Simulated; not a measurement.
Values are calculated unless marked as measured or tabulated.
Question: Th15+, configuration [Xe] 4f14 5d7 (the NIST ground configuration). Code: a radial shooting solver on a logarithmic mesh with Libxc functionals. Model: Dirac Kohn-Sham, relativistic LDA (MacDonald-Vosko exchange, VWN5 correlation), spin-unpolarised, spherical densities, finite nucleus; open shells fill j = l - 1/2 first; Fermi nuclear charge, rms radius 5.7848 fm. Some entries of the table are withheld. Estimate them.

orbital  occ.  eigenvalue (eV)  r(max) (bohr)
1s1/2       2        -109084.3       0.008504
2s1/2       2        -20444.00            (1)
2p1/2       2        -19736.44        0.03620
2p3/2       4        -16356.24        0.04484
3s1/2       2        -5321.947         0.1421
3p1/2       2              (2)         0.1316
3p3/2       4              (3)         0.1488
3d3/2       4        -3690.576         0.1145
3d5/2       6        -3530.269         0.1191
4s1/2       2        -1529.247         0.3164
4p1/2       2        -1382.008            (4)
4p3/2       4        -1181.097            (5)
4d3/2       4        -942.7602         0.3337
4d5/2       6        -905.2593         0.3436
4f5/2       6        -591.0186         0.2930
4f7/2       8        -581.3527         0.2973
5s1/2       2        -527.6059         0.6570
5p1/2       2        -469.9423         0.6756
5p3/2       4        -420.3524         0.7429
5d3/2       4        -332.7191            (6)
5d5/2       3        -324.5912            (7)
6s1/2       0        -252.1150          1.272
6p1/2       0              (8)            (9)
6p3/2       0             (10)           (11)

Answer: 
(1) 2s1/2 r(max) (bohr): 0.05046
(2) 3p1/2 eigenvalue (eV): -4995.360
(3) 3p3/2 eigenvalue (eV): -4219.827
(4) 4p1/2 r(max) (bohr): 0.3123
(5) 4p3/2 r(max) (bohr): 0.3460
(6) 5d3/2 r(max) (bohr): 0.7966
(7) 5d5/2 r(max) (bohr): 0.8172
(8) 6p1/2 eigenvalue (eV): -229.2734
(9) 6p1/2 r(max) (bohr): 1.336
(10) 6p3/2 eigenvalue (eV): -212.9463
(11) 6p3/2 r(max) (bohr): 1.443

Time and hardware: the calculation behind this took 0.17 s on one thread (processor not recorded).
